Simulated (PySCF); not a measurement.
# Does the structure fit the spectrum?

A compound C$_{6}$H$_{4}$F$_{2}$ gives the data below (simulated from a calculation) and was assigned the structure `Fc1ccc(F)cc1`.

$^{13}$C{$^{1}$H} NMR (computed): δ 160.7 (C, 2C), 129.7 (CH, 2C), 124.5 (CH, 2C).

$^{1}$H NMR (400 MHz, computed): δ 7.50 (m, 2H), 7.36 (m, 2H).

- geometry: GFN2-xTB
- NMR shieldings at PBE0/pcSseg-1/GIAO
- run in PySCF 2.14.0 with density-fitted response routines
- gas phase, non-relativistic, averaged over atoms made equivalent by symmetry, fast rotation or ring inversion, one conformer

δ = σ(ref) − σ, references computed at the same level: $^{1}$H (σ = 31.72 ppm), $^{13}$C (σ = 186.93 ppm) vs TMS.

(1) Compare with the shifts computed for the proposed structure, pairing carbons in order of shift.

(2) Which isomer fits?

Answers

(1) Mapped SMILES: `[F:1][c:2]1[cH:3][cH:4][c:5]([F:6])[cH:7][cH:8]1`; H(Xn) means a hydrogen on atom n.

```csv
atom,computed for proposal,given list,difference
C2,168.3,160.7,+7.6
C5,168.3,160.7,+7.6
C3,122.6,129.7,-7.1
C4,122.6,129.7,-7.1
C7,122.6,124.5,-1.9
C8,122.6,124.5,-1.9
```

The rms difference is 6.1 ppm and the largest +7.6 ppm at C2 (aromatic carbon bearing fluorine). The proposal also would give 2 carbon signals, not 3. The proposal doesn't fit.

(2) 1,2-difluorobenzene (Fc1ccccc1F).

1. Carbon types of the structure: 2 × C, 4 × CH, which accounts for all hydrogens.
2. δC 160.7: aromatic carbon bearing fluorine; an ipso carbon deshielded by its heteroatom.
3. δC 129.7, 124.5: aromatic CH.
4. δH 7.50, 7.36: hydrogen on an aromatic CH; it sits in the deshielding region of the aromatic ring current.

Other isomers checked: C#CCC#CC(F)F (rms 67.1 ppm).

The shifts were computed for this structure.

Splittings by $^{19}$F in the carbon and heteronuclear signals aren't shown, as no couplings were computed. Shifts are as computed. Against solution values, carbons near 30 ppm lie about +3 ppm off and those near 130 ppm about +5 ppm. Of 1211 compounds with measured shifts, 218 miss one by over three times the rms of a fit or turn the order of signals round; such compounds aren't used in these exercises. Multiplicities follow the n + 1 count of equivalent neighbours, as no J values were calculated; m marks all less simple cases, F and P coupling included.

Timing: 3 timed runs behind this (PBE0/pcSseg-1 NMR shielding; inputs of 12 atoms) took 14 to 36 s of wall time each, on one thread of Arm Neoverse N1 (where recorded). Some hosts were shared, so the times are rough.
